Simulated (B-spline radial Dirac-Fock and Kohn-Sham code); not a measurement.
**Elastic scattering of 1.06 keV electrons by the free mendelevium atom**

Level of theory: relativistic (Dirac) partial waves in the static field of the Dirac-Fock atom with Furness-McCarthy exchange, without polarisation or absorption potentials; a B-spline atomic structure program.

The run's input, task.json:

```json
{"items": [{
  "Z": 101,
  "q": 0,
  "cfg": [[1, 0, 2], [2, 0, 2], [2, 1, 6], [3, 0, 2], [3, 1, 6], [3, 2, 10], [4, 0, 2], [4, 1, 6], [4, 2, 10], [4, 3, 14], [5, 0, 2], [5, 1, 6], [5, 2, 10], [5, 3, 13], [6, 0, 2], [6, 1, 6], [7, 0, 2]],
  "A": 258,
  "rrms": 5.8921,
  "do": "elastic",
  "energies": [[1060.0, 0]],
  "theta": [5, 10, 15, 20, 25, 30, 35, 40, 45, 50, 55, 60, 65, 70, 75, 80, 85, 90, 95, 100, 105, 110, 115, 120, 125, 130, 135, 140, 145, 150, 155, 160, 165, 170, 175]
}]}
```

Launch: `python xray2_run.py task.json out`

```
θ (°)  dσ/dΩ (a₀²/sr)  Sherman function
    5            83.1             0.001
   10            19.2             0.003
   15            6.03             0.000
   20            2.56            -0.016
   25            1.38            -0.038
   30           0.821            -0.043
   35           0.570            -0.003
   40           0.486             0.065
   45           0.453             0.117
   50           0.392             0.140
   55           0.284             0.139
   60           0.157             0.090
   65          0.0658            -0.156
   70          0.0473            -0.533
   75           0.104            -0.253
   80           0.199            -0.074
   85           0.276             0.014
   90           0.291             0.074
   95           0.234             0.133
  100           0.132             0.218
  105          0.0404             0.376
  110         0.00888            -0.641
  115          0.0585            -0.472
  120           0.169            -0.264
  125           0.287            -0.184
  130           0.353            -0.145
  135           0.331            -0.127
  140           0.228            -0.125
  145          0.0959            -0.156
  150          0.0107            -0.421
  155          0.0394             0.041
  160           0.208             0.018
  165           0.486             0.007
  170           0.795             0.003
  175            1.04             0.001
```

The total elastic cross section is 11.4 a₀², the first transport cross section 2.67 a₀² and the second, weighted with (3/2) sin²θ, 2.82 a₀². The mean deflection is ⟨1 − cos θ⟩ = 0.234, and 10 % of the collisions scatter beyond 90°.

On this grid of angles the cross section has minima near 70°, 110°, 150°, from interference among the few low partial waves with large phase shifts.

Phase shifts modulo π (rad) for κ = −1 to −5: -0.253, 0.504, 1.472, -0.744, 0.358.

Values without a named source are computed, but for edge energies of neutral atoms, which are taken from tables.
